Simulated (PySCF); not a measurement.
F2Ga2H4, neutral, multiplicity 1.

```xyz
8

Ga     0.0000     0.0000     1.5097
Ga     0.0000     0.0000    -1.5097
F      0.0000    -1.2413     0.0000
H      1.4386     0.0000     2.1032
H     -1.4386     0.0000     2.1032
F      0.0000     1.2413     0.0000
H      1.4386     0.0000    -2.1032
H     -1.4386     0.0000    -2.1032
```

Geometry: B3LYP-D3(BJ)/def2-SVP. The isomer is the one that the SMILES or the coordinates give; other isomers of the formula were not compared.

Computed with PBE/pcSseg-1 (PySCF). Non-relativistic, no solvent.

**Question.** Give the absolute GIAO shielding of each atom: isotropic value and principal components (ppm). (Estimate from the structure and the level; the computed values follow.)

**Answer.** 
```
atom  σ(iso)     σ11     σ22     σ33   span
----  ------  ------  ------  ------  -----
Ga1   1408.8  1170.5  1250.3  1805.7  635.2
Ga2   1408.8  1170.5  1250.3  1805.7  635.2
F3     334.0   183.5   375.8   442.8  259.3
H4      25.8    19.9    20.2    37.1   17.1
H5      25.8    19.9    20.2    37.1   17.1
F6     334.0   183.5   375.8   442.8  259.3
H7      25.8    19.9    20.2    37.1   17.1
H8      25.8    19.9    20.2    37.1   17.1
```
